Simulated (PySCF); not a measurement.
boron oxyfluoride (BFO), singlet, geometry from GFN2-xTB.

Input for PySCF:
```python
from pyscf import gto, scf, dft, tdscf

mol = gto.M(
    atom='''
F    -0.000000   -0.000000   -1.189256
B     0.000000    0.000000    0.092503
O     0.000000    0.000000    1.280098
''',
    basis='cc-pvdz',
    charge=0,
    spin=0,
    verbose=3,
)

mf = dft.RKS(mol)
mf.xc = 'bhandhlyp'
mf.kernel()
td = mf.TDA()
td.nstates = 5
td.kernel()
td.analyze()
```

### Question
What HOMO energy does BHANDHLYP/cc-pVDZ, TDA (PySCF) give?

### Answer
-11.70 eV

### Question
What is the computed nuclear repulsion energy (BHANDHLYP/cc-pVDZ, TDA)?

### Answer
51.8313 Eh

### Question
Predict the excitation energies found from BHANDHLYP/cc-pVDZ, TDA.

### Answer
9.18, 9.18, 9.49, 9.75, 9.75 eV

### Question
Predict the number of basis functions from BHANDHLYP/cc-pVDZ, TDA.

### Answer
42

### Question
What is the computed HOMO-LUMO gap (BHANDHLYP/cc-pVDZ, TDA)?

### Answer
13.13 eV
